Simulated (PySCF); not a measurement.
Correlation energy of Hs⁹⁸⁺ (hassium, charge +98)

Starting occupation: [Ne]. All numbers are calculated (PySCF 2.14, X2C-1e with screened-nucleus spin-orbit coupling, Gaussian nucleus, in an even-tempered Gaussian basis (16 s from 27 bohr⁻², ratio 2.6; 14 p from 35 bohr⁻², ratio 2.6; 6 d from 36 bohr⁻², ratio 2.8; 3 f from 730 bohr⁻², ratio 2.8)). Frozen: 1s2; 8 electrons correlated; the 42 highest virtual spinors left out.

MP2 pair energies summed by pair of shells (mhartree):

| pair | energy | share (%) |
| --- | --- | --- |
| 2p1/2-2p3/2 | -119.25 | 30.6 |
| 2p3/2-2p3/2 | -109.29 | 28.1 |
| 2p3/2-2s1/2 | -63.86 | 16.4 |
| 2p1/2-2s1/2 | -44.35 | 11.4 |
| 2p1/2-2p1/2 | -31.90 | 8.2 |
| 2s1/2-2s1/2 | -20.89 | 5.4 |

Total MP2 correlation energy: -389.54 mhartree.

The virtual space was cut to 52 spinors, which keep -317.51 of the -389.54 mhartree of MP2 correlation.

```csv
level,correlation energy (mhartree)
CCSD,-317.91
(T),-0.01
CCSD(T),-317.92
```

Diagnostics: T1 = 9.8e-06, largest double amplitude 0.001.

Cost of the coupled-cluster step: of the order of 18 core-seconds, for 8 occupied and 52 virtual spinors.

The coupled-cluster values are those of the cut space; adding the MP2 remainder, -72.03 mhartree, estimates the full space.

At this charge the one-electron X2C treatment keeps the bare 1/r₁₂, with no two-electron picture change or Breit term. The effect here is smaller than on the frozen 1s shell.
